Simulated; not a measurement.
Results of a calculation; reference values are marked as such.
Question: Level of theory: scalar-relativistic Kohn-Sham, LDA (Slater exchange, VWN5 correlation), spin-unpolarised, spherical densities, finite nucleus; Fermi nuclear charge, rms radius of each element as measured or else 0.836 A^(1/3) + 0.57 fm (a radial shooting solver on a logarithmic mesh with Libxc functionals). Response by self-consistent Sternheimer equations with the Hartree and adiabatic LDA kernel, the relativistic mass of each level held fixed and spin-orbit coupling left out. For heavy and open-shell atoms this level of theory can miss by tens of per cent. Estimate the static dipole polarisabilities of Fr ([Rn] 7s1) and Os2+ ([Xe] 4f14 5d6) and the C6 coefficients of the three pairs.

Answer: alpha = 288.8 and 11.75 bohr^3; C6 = 4608 (Fr-Fr), 399.8 (Fr-Os2+), 75.86 (Os2+-Os2+) hartree bohr^6.

Timing: of two timed runs behind this, the shorter needed 1.3 s of wall time and the longer 5 s, on one thread (processor not recorded).
